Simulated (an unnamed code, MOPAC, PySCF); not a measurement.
Pair of molecules: HF (SMILES F) (first 2 atoms) with H4OSi (SMILES O[SiH3]); geometry from B3LYP-D3(BJ)/def2-TZVP, rigid monomers moved along the line of their centres of mass till H2···O3 is 1.53 Å.
(charge 0, multiplicity 1):
```
atom    x (Å)    y (Å)   z (Å)
----  -------  -------  ------
F      1.0115  -1.0279  0.1895
H      0.8410  -0.8343  1.0964
O      0.5745  -0.5342  2.5716
Si    -0.6287   0.4889  3.1191
H      1.1273  -0.9913  3.2112
H     -1.5995  -0.2592  3.9484
H     -1.2651   1.0131  1.8994
H     -0.0425   1.5811  3.9275
```

Counterpoise-corrected where a basis set is named; no monomer relaxation. Rows marked so take none.

Frozen-core correlation. CBS: X⁻³ extrapolation of the correlation energy, Hartree–Fock from the larger set. Rows in 3-21G, 6-31G* carry no dispersion term and start afresh at each structure (6-31G* with six Cartesian d functions). MP2/6-31G* freezes PySCF's default core. The state reached by PM6, PM7 isn't checked; PM7 holds dispersion and hydrogen-bond terms.

Programs: unnamed code (Gaussian orbitals); MOPAC for PM6, PM7 (differences of heats of formation); PySCF for 3-21G rows, 6-31G* rows, the dispersion terms.

Other levels give for the interaction energy: PBE/def2-TZVPPD -7.31; B3LYP/def2-TZVPPD -7.08; B3LYP-D3(BJ)/def2-TZVPPD -8.19; wB97M-V/def2-TZVPPD -7.40; MP2/CBS(aug-cc-pV(D+d)Z, aug-cc-pV(T+d)Z) + ΔCCSD(T)/aug-cc-pV(D+d)Z -7.03 kcal/mol.

**Question.** What do these common cheap choices give for the same quantity: PM6, PM7, HF/6-31G*, BP86/6-31G* (no counterpoise), B3LYP/3-21G (no counterpoise), B3LYP/6-31G*, B3LYP/6-31G* (no counterpoise), MP2/6-31G*?

**Answer.** PM6 -0.37; PM7 0.66; HF/6-31G* -5.37; BP86/6-31G* (no counterpoise) -7.56; B3LYP/3-21G (no counterpoise) -16.11; B3LYP/6-31G* -6.19; B3LYP/6-31G* (no counterpoise) -8.42; MP2/6-31G* -5.15 kcal/mol. They span -16.11 to 0.66 kcal/mol.

The unnamed code is a program for electronic structure.
